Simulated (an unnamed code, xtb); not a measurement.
Gas-phase reaction R1 → 3 P1, each structure at its B3LYP-D3(BJ)/def2-TZVP stationary point, reached from a drawn start (curvature not checked).
P1: H2O (SMILES O), charge 0, multiplicity 1.
R1, H6O3 (SMILES O.O.O) (charge 0, multiplicity 1):
```xyz
9

O      1.60531    -0.07019    -0.04205
H      0.99093     0.69005    -0.08994
H      2.19732     0.10679     0.69497
O     -0.73575     1.42244    -0.12063
H     -1.09394     0.51230    -0.09486
H     -1.07810     1.82271    -0.92583
O     -0.86776    -1.34796    -0.07288
H      0.09999    -1.22215    -0.01186
H     -1.11800    -1.91398     0.66327
```

P less R. No zero-point or thermal terms. One arrangement of each flexible species, with no search for the lowest. No counterpoise correction.

Programs: unnamed code; xtb for the GFN methods. No computed number here is a measurement.

One of these levels gives 16.84 kcal/mol for the reaction energy. Name it.
A. revPBE/def2-TZVPPD
B. GFN2-xTB
C. r2SCAN/def2-TZVPPD

C, r2SCAN/def2-TZVPPD. The others give 14.41 (GFN2-xTB), 10.72 (revPBE/def2-TZVPPD)
